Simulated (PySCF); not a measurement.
# Excitation energy of At by level of theory

At [Xe] 4f14 5d10 6s2 6p5 (2P) → At [Xe] 4f14 5d10 6s1 6p6 (2S), as a difference of total energies. Calculation: PySCF 2.14, in aug-cc-pwCVTZ-PP with ECP60MDF (8s7p6d4f1g, 96 functions); scalar relativity through the core potential. Correlated levels: valence: 5s2 5p6 5d10 frozen. The calculations carry no spin-orbit coupling.

| method | excitation energy (eV) |
| --- | --- |
| UHF | 14.737 |
| MP2 (valence) | 13.084 |
| SCS-MP2 (valence) | 12.874 |
| CCSD (valence) | 10.949 |
| CCSD(T) (valence) | 4.644 |

Problem. How much does correlation contribute at CCSD(T) (valence)?

Solution. 4.644 − (14.737) = -10.093 eV, measured against UHF.

The upper state lies above the first ionisation limit, where it may autoionise and the basis confines it.

The coupled-cluster amplitudes are large for the upper state (T1 above 0.03 or a double amplitude above 0.15), so a single reference is strained.
